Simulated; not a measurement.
Values are calculated unless marked as measured or tabulated.
All-electron atom: W2+ in [Kr] 4d10 4f14 5p6 5d4 6d2 (not the ground configuration).

Code: a radial shooting solver on a logarithmic mesh with Libxc functionals. Model: Dirac Kohn-Sham, exchange-only LDA, spin-unpolarised, spherical densities, finite nucleus; open shells fill j = l - 1/2 first; Fermi nuclear charge, rms radius 5.3658 fm.

Energy parts (hartree):
part                   energy
total             -16138.4960
kinetic            18173.5647
electron-nucleus  -40229.5104
Hartree             6223.8937
exchange            -306.4440

Orbitals (lengths in bohr, moments of r in powers of bohr):
| orbital | occ. | eigenvalue (hartree) | <1/r> | small-component weight |
|---|---|---|---|---|
| 1s1/2 | 2 | -2548.590 | 86.97 | 7.78e-02 |
| 2s1/2 | 2 | -440.7576 | 21.17 | 1.76e-02 |
| 2p1/2 | 2 | -421.7916 | 21.15 | 1.77e-02 |
| 2p3/2 | 4 | -372.1340 | 17.77 | 1.60e-02 |
| 3s1/2 | 2 | -102.5044 | 7.767 | 5.80e-03 |
| 3p1/2 | 2 | -94.01207 | 7.688 | 5.75e-03 |
| 3p3/2 | 4 | -83.27767 | 6.813 | 5.25e-03 |
| 3d3/2 | 4 | -68.88362 | 6.709 | 5.14e-03 |
| 3d5/2 | 6 | -66.54690 | 6.503 | 5.00e-03 |
| 4s1/2 | 2 | -22.18242 | 3.268 | 1.92e-03 |
| 4p1/2 | 2 | -18.65695 | 3.159 | 1.83e-03 |
| 4p3/2 | 4 | -16.16163 | 2.852 | 1.63e-03 |
| 4d3/2 | 4 | -10.34802 | 2.639 | 1.44e-03 |
| 4d5/2 | 6 | -9.88786 | 2.566 | 1.39e-03 |
| 4f5/2 | 6 | -2.59328 | 2.117 | 9.94e-04 |
| 4f7/2 | 8 | -2.50978 | 2.087 | 9.73e-04 |
| 5p1/2 | 2 | -3.05989 | 1.173 | 3.79e-04 |
| 5p3/2 | 4 | -2.66314 | 1.069 | 3.30e-04 |
| 5d3/2 | 4 | -1.20420 | 0.8029 | 1.92e-04 |
| 5d5/2 | 0 | -1.16076 | 0.7815 | 1.84e-04 |
| 6d3/2 | 2 | -0.35212 | 0.2876 | 3.34e-05 |
| 6d5/2 | 0 | -0.34597 | 0.2833 | 3.27e-05 |

The highest occupied level is 6d3/2 at -9.582 eV. The configuration is held as typed, so some empty levels lie below it. Summed over all electrons, <r^2> = 77.97 bohr^2, which gives a Langevin (diamagnetic) susceptibility term of -61.8 x 10^-6 cm^3/mol.

Run time: the run behind this needed 0.12 s of wall time on one thread (processor not recorded).
